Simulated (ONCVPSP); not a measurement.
## Ce (Z = 58): ONCV pseudisation with PBE, scalar-relativistic reference atom.

The input file (ONCVPSP 4.0.1):

```
# ATOM AND REFERENCE CONFIGURATION
# atsym  z   nc   nv     iexc    psfile
  Ce 58.00   10    4        4      upf
#
#   n    l    f
    1    0    2.00
    2    0    2.00
    2    1    6.00
    3    0    2.00
    3    1    6.00
    3    2   10.00
    4    0    2.00
    4    1    6.00
    4    2   10.00
    4    3    1.00
    5    0    2.00
    5    1    6.00
    5    2    1.00
    6    0    2.00
#
# PSEUDOPOTENTIAL AND OPTIMIZATION
# lmax
    2
#
#   l,   rc,      ep,       ncon, nbas, qcut
    0    2.35    0.00    4    8    4.20
    1    2.65    0.00    4    9    5.30
    2    2.40    0.00    5    7    4.00
#
# LOCAL POTENTIAL
# lloc, lpopt,  rc(5),   dvloc0
    4    5    1.85    1.00
#
# VANDERBILT-KLEINMAN-BYLANDER PROJECTORs
# l, nproj, debl
    0    2    1.30
    1    2    1.90
    2    2    1.20
#
# MODEL CORE CHARGE
# icmod, fcfact, rcfact
    3    2.00    1.20
#
# LOG DERIVATIVE ANALYSIS
# epsh1, epsh2, depsh
   -3.00    5.00    0.02
#
# OUTPUT GRID
# rlmax, drl
    6.00    0.01
#
# TEST CONFIGURATIONS
# ncnf
    4
# nvcnf
#   n    l    f
    4
    5    0    2.00
    5    1    6.00
    5    2    1.00
    6    0    1.00
#
    4
    5    0    2.00
    5    1    6.00
    5    2    1.00
    6    0    0.00
#
    4
    5    0    2.00
    5    1    6.00
    5    2    0.00
    6    0    0.00
#
    4
    5    0    2.00
    5    1    6.00
    5    2    2.00
    6    0    0.00
#
```

Command:

```bash
oncvpsp.x < Ce.dat > Ce.out
```

Output (shortened: citation, most of the input echo, consistency checks and plot data are left out):

```
ONCVPSP  (Optimized Norm-Conservinng Vanderbilt PSeudopotential)
scalar-relativistic version 4.0.1

test_data: must have ncon+3 <= nbas <= ncon+5, l=   2
 for nproj=2
ERROR: test_data found   1 ERROR; stopping
```

The run stopped because the input breaks a rule of the program on the basis size: nbas must lie between ncon + 3 and ncon + 5.

The run took about 0.01 s on one core of a shared server CPU.
